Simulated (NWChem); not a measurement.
Molecule: C$_{2}$H$_{9}$BO; SMILES of its parts BC.CO

```xyz
13

B      0.7421    -0.7892    -0.3190
H      0.8830    -0.5341    -1.5072
H      1.7786    -1.1142     0.2446
C     -0.5447    -1.6648     0.0656
H     -0.7230    -1.7513     1.1537
H     -0.3673    -2.6945    -0.2898
H     -1.4889    -1.3406    -0.4062
C     -0.5372     1.5463    -0.1759
O      0.5313     0.7474     0.3205
H     -1.5146     1.0930     0.0454
H     -0.4011     1.5994    -1.2622
H     -0.4713     2.5547     0.2564
H      0.4791     0.6618     1.2814
```
Atoms are numbered in this order, from 1.

Results from NWChem. Pople sets run with spherical d functions. Structure relaxed at the PBE0/def2-SVP level. Static field.

### Question
Order these by “isotropic polarisability (bohr³)”, lowest first: PBE0/6-31+G*; PBE0/6-31G*; PBE0/def2-SVP; PBE0/def2-TZVP; PBE0/aug-cc-pVDZ.

### Answer
PBE0/6-31G* (40.8), PBE0/def2-SVP (42.9), PBE0/6-31+G* (46.6), PBE0/def2-TZVP (48.9), PBE0/aug-cc-pVDZ (52.1)
